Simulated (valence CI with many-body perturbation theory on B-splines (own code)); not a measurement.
**Forbidden lines of Db I**

Method: relativistic CI+MBPT: five valence electrons over a frozen Dirac-Fock core [Rn] 5f14, a basis of 7 s, 7 p, 8 d, 6 f, 4 g, 1 h functions for each j, with the one-electron correlation potential Σ1, the two-electron term Σ2, the three-electron term Σ3, Breit, model QED; selected CI, second order for the rest, scaled by the run's own slope (own B-spline code, finite nucleus).

With an open or low-lying d shell, typical errors are a few hundred cm⁻¹, and configurations can be misplaced against each other by 1,000 to 3,000. Among the levels kept, up to 1300 cm⁻¹ of a level comes from second order outside the variational space, and about a tenth of that is noise between levels of different J, which matters for small intervals.

Lines 1 to 19 of 19 in falling wavelength, among levels below 3.754 eV, chosen from the decays that carry over 1 % of a level's rate. Wavelengths and rates use the calculated energies, so an error of 400 cm⁻¹ moves a line at 3449 nm by 14 % and its rate by three times that or more. S is in atomic units (e²a₀⁴ for E2 and M2, e²a₀⁶ for E3), for M1 in squared Bohr magnetons. Weak lines are less certain than strong ones. Lines between different terms over intervals too small for the method are left out, as are lines whose strength nearly cancels.

Names give the largest LS component (configuration and term), which can be under half, so a name can repeat, a term be missing and a line seem to break the LS rules; names also repeat where a configuration has a term twice.

| λ vac (nm) | Upper | Lower | Type | A (s⁻¹) | S (a.u.) |
| --- | --- | --- | --- | --- | --- |
| 5895 | 6d3 7s2 4F_9/2 | 6d3 7s2 4F_7/2 | M1 | 7.53e-02 | 5.72e+00 |
| 3449 | 6d3 7s2 4P_3/2 | 6d3 7s2 4F_5/2 | M1 | 1.55e-01 | 9.41e-01 |
| 3207 | 6d3 7s2 4F_7/2 | 6d3 7s2 4F_5/2 | M1 | 8.76e-01 | 8.57e+00 |
| 2091 | 6d3 7s2 4F_5/2 | 6d3 7s2 4F_3/2 | M1 | 3.59e+00 | 7.30e+00 |
| 1989 | 6d3 7s2 2H_11/2 | 6d3 7s2 2H_9/2 | M1 | 8.09e-01 | 2.83e+00 |
| 1727 | 6d3 7s2 4P_5/2 | 6d3 7s2 4F_7/2 | M1 | 1.67e-01 | 1.92e-01 |
| 1694 | 6d3 7s2 2H_9/2 | 6d3 7s2 4F_9/2 | M1 | 3.33e+00 | 6.00e+00 |
| 1664 | 6d3 7s2 4P_5/2 | 6d3 7s2 4P_3/2 | M1 | 2.15e+00 | 2.20e+00 |
| 1643 | 6d3 7s2 2G_7/2 | 6d3 7s2 4F_7/2 | M1 | 1.96e+00 | 2.58e+00 |
| 1316 | 6d3 7s2 2H_9/2 | 6d3 7s2 4F_7/2 | M1 | 2.90e+00 | 2.45e+00 |
| 1302 | 6d3 7s2 4P_3/2 | 6d3 7s2 4F_3/2 | M1 | 3.50e+00 | 1.15e+00 |
| 1301 | 6d3 7s2 2G_9/2 | 6d3 7s2 2H_9/2 | M1 | 5.65e+00 | 4.61e+00 |
| 1260 | 6d3 7s2 2P_1/2 | 6d3 7s2 4P_1/2 | M1 | 7.32e+00 | 1.09e+00 |
| 1209 | 6d3 7s2 4P_1/2 | 6d3 7s2 4F_3/2 | M1 | 7.93e-01 | 1.04e-01 |
| 1122 | 6d3 7s2 4P_5/2 | 6d3 7s2 4F_5/2 | M1 | 3.44e-01 | 1.08e-01 |
| 1087 | 6d3 7s2 2G_9/2 | 6d3 7s2 2G_7/2 | M1 | 7.40e+00 | 3.53e+00 |
| 1086 | 6d3 7s2 2G_7/2 | 6d3 7s2 4F_5/2 | M1 | 7.99e+00 | 3.04e+00 |
| 914.9 | 6d3 7s2 2H_11/2 | 6d3 7s2 4F_9/2 | M1 | 2.73e+00 | 9.30e-01 |
| 730.4 | 6d3 7s2 4P_5/2 | 6d3 7s2 4F_3/2 | M1 | 1.75e-01 | 1.51e-02 |

Time and hardware: the run behind this took 18 min (wall time) on one thread of Intel Xeon at 2.3 GHz. The host was shared, so the time is rough.
